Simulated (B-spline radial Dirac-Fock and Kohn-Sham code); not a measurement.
**X-ray lines that fill the K vacancy in Lr³⁺**

System: lawrencium as Lr³⁺ in the configuration 1s2 2s2 2p6 3s2 3p6 3d10 4s2 4p6 4d10 4f14 5s2 5p6 5d10 5f14 6s2 6p6.

Input file task.json (cfg lists n, l and occupation; rrms is the nuclear radius in fm):

```json
{"items": [{
  "Z": 103,
  "q": 3,
  "cfg": [[1, 0, 2], [2, 0, 2], [2, 1, 6], [3, 0, 2], [3, 1, 6], [3, 2, 10], [4, 0, 2], [4, 1, 6], [4, 2, 10], [4, 3, 14], [5, 0, 2], [5, 1, 6], [5, 2, 10], [5, 3, 14], [6, 0, 2], [6, 1, 6]],
  "A": 266,
  "rrms": 5.9465,
  "do": ["binding", "quiet", "decay"],
  "holes": ["K", "L1", "L2", "L3", "M1", "M2", "M3", "M4", "M5", "N1", "N2", "N3", "N4", "N5", "N6", "N7"]
}]}
```

Command: `python xray_run.py task.json out`

The computed values come from a radial B-spline solver: one-electron (LDA, Dirac) transition rates at Dirac-Fock energies.

```csv
line,multipole,energy (eV),width (meV),share (%)
K-L1,M1,122865.1,395,0.278
Kα2,E1,123854.4,43600,30.7
Kα1,E1,130599.3,65700,46.2
K-M1,M1,145022.7,128,0.0899
Kβ3,E1,145475.7,7610,5.35
Kβ1,E1,147087.0,15500,10.9
Kβ5'',E2,147778.9,344,0.242
Kβ5',E2,148077.8,364,0.256
K-N1,M1,150772.2,38.9,0.0274
Kβ2'',E1,150984.6,1960,1.38
Kβ2',E1,151431.3,4240,2.98
K-N4,E2,151762.3,110,0.0773
K-N5,E2,151840.2,117,0.0825
K-O2,E1,152528.1,523,0.368
K-O3,E1,152644.4,1130,0.792
K-O4,E2,152777.7,26.5,0.0186
K-O5,E2,152795.1,27.8,0.0196
K-P2,E1,152912.8,92.5,0.0651
K-P3,E1,152932.7,176,0.124
```

The listed lines hold 100.0 % of the radiative rate. The radiative width is 142 eV in the length form and 145 eV in the velocity form; the two differ because the transition energies are not eigenvalue differences of the potential that gave the orbitals. Kα2/Kα1 is 0.664 and Kβ/Kα is 0.296.
